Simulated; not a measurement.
The program was given this input, a hydrogen sulfate anion with one terminal S–O bond stretched to 1.25 times its relaxed length:
Input:
```yaml
crystal:
  periodic: [false, false, false]
  atoms:
    - {symbol: O, position_ang: [1.38992049, -0.28176098, -0.58148330]}
    - {symbol: S, position_ang: [-0.13445586, 0.02400851, 0.02026324]}
    - {symbol: O, position_ang: [0.18511373, -0.02398908, 1.81816698]}
    - {symbol: O, position_ang: [-0.97063154, -1.05348789, -0.46961795]}
    - {symbol: O, position_ang: [-0.49393968, 1.33543365, -0.48378888]}
    - {symbol: H, position_ang: [1.77890124, -0.27049776, 0.28621944]}
basis:
  gaussian:
    orbitals: 6-31G
hamiltonian:
  xc: hf
total_charge: -1
scf: {lower_state_search: standard}
magnetization: {spin_polarized: true}
```

**Question.** Estimate the total energy that HF/6-31G returns for this input.

**Answer.** -697.100351 Ha

**Question.** What number of basis functions does HF/6-31G give?

**Answer.** 51
